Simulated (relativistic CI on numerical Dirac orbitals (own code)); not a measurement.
Slater and spin-orbit integrals, Lv⁶²⁺

Calculated at this level of theory: Dirac-Coulomb-Breit CI, KLI orbitals optimised for each configuration, a model potential for QED, unscaled Slater integrals (own radial code, finite nucleus).

Slater integrals F^k, G^k are unscaled and averaged over j, outside the closed core [Ar] 3d10 4d10; ζ comes from projecting the Hamiltonian with its Breit term on Σ l·s of the shell.

- 4s²4p⁶4f⁸: F^2(4f,4f) = 486060, F^4(4f,4f) = 319210, F^6(4f,4f) = 234240, ζ(4f) = 115770 cm⁻¹; <r>(4f) = 0.2195, <r^2>(4f) = 0.05463 (bohr units).
- 4s²4p⁶4f⁷5s: F^2(4f,4f) = 488280, F^4(4f,4f) = 320750, F^6(4f,4f) = 235400, ζ(4f) = 117020, G^3(4f,5s) = 71638 cm⁻¹; <r>(4f) = 0.2187, <r^2>(4f) = 0.05419, <r>(5s) = 0.3731, <r^2>(5s) = 0.156 (bohr units).
- 4s²4p⁵4f⁹: ζ(4p) = 5.4578e+06, F^2(4f,4f) = 485610, F^4(4f,4f) = 318890, F^6(4f,4f) = 234000, F^2(4p,4f) = 436060, G^2(4p,4f) = 343890, G^4(4p,4f) = 252330, ζ(4f) = 115000 cm⁻¹; <r>(4p) = 0.2298, <r^2>(4p) = 0.06053, <r>(4f) = 0.2197, <r^2>(4f) = 0.05472 (bohr units).

Averages of the first 5 configurations, taken without configuration mixing, which lowers the lowest level and can move excited configurations by several eV; other configurations of the list can lie among them:

```
Configuration  Parity  States  Average energy above the lowest level (eV)
    4s²4p⁶4f⁸    even    3003                                       144.2
  4s²4p⁶4f⁷5s     odd    6864                                       772.2
    4s²4p⁵4f⁹    even   12012                                      1552.8
     4s4p⁶4f⁹     odd    4004                                      2487.2
     4p⁶4f⁹5s     odd    4004                                      5467.7
```

Cost: the calculation behind this took 3.4 s on one thread (processor not recorded).
